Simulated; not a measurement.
The numbers below are computed, except where a source is named.
Sc, configuration [Ar] 3d1 4s2.

Code: a radial shooting solver on a logarithmic mesh with Libxc functionals. Model: scalar-relativistic Kohn-Sham, exchange-only LDA, spin-polarised, spherical densities, point nucleus; open shells are filled with parallel spins first.

Energy parts (Ry):
part                   energy
total             -1521.30881
kinetic            1534.26589
electron-nucleus  -3623.07496
Hartree             638.27644
exchange            -70.77617

Orbitals (lengths in bohr, moments of r in powers of bohr; <r^-3> diverges for s and p1/2; r(90%) holds 90 % of the orbital's charge):
| orbital | occ. | eigenvalue (Ry) | <r^2> | r(90%) | <r^-3> | <r> |
|---|---|---|---|---|---|---|
| 1s down | 1 | -322.1314 | 0.007206 | 0.131 | - | 0.07320 |
| 1s up | 1 | -322.1309 | 0.007206 | 0.131 | - | 0.07320 |
| 2s up | 1 | -34.64310 | 0.1407 | 0.536 | - | 0.3448 |
| 2s down | 1 | -34.62497 | 0.1406 | 0.536 | - | 0.3446 |
| 2p up | 3 | -28.39608 | 0.1176 | 0.508 | 222.8 | 0.3084 |
| 2p down | 3 | -28.38193 | 0.1174 | 0.508 | 223.0 | 0.3082 |
| 3s up | 1 | -3.95373 | 1.345 | 1.62 | - | 1.079 |
| 3s down | 1 | -3.88957 | 1.343 | 1.62 | - | 1.078 |
| 3p up | 3 | -2.40189 | 1.629 | 1.82 | 24.90 | 1.174 |
| 3p down | 3 | -2.33677 | 1.626 | 1.81 | 24.95 | 1.173 |
| 4s up | 1 | -0.26841 | 15.91 | 5.61 | - | 3.709 |
| 4s down | 1 | -0.23599 | 17.47 | 5.91 | - | 3.879 |
| 3d up | 1 | -0.19635 | 4.903 | 3.41 | 1.351 | 1.885 |
| 3d down | 0 | -0.13551 | 5.672 | 3.69 | 1.301 | 1.993 |
| 4p up | 0 | -0.06888 | 33.43 | 8.32 | 1.089 | 5.292 |
| 4p down | 0 | -0.05595 | 39.33 | 9.06 | 0.8528 | 5.726 |

The highest occupied level is 3d up at -2.672 eV. For comparison, the ionisation energy in NIST's Atomic Spectra Database is 6.561 eV (measured). In exact Kohn-Sham theory the highest level is minus the ionisation energy, but local and semilocal functionals leave it too shallow, through self-interaction and a potential that decays too fast; potentials with the right tail come closer. The density falls to 0.001 e/bohr^3 at r = 4.99 bohr. Spin moment in Bohr magnetons: 1.

The run behind this took 0.18 s of wall time on one thread (processor not recorded).
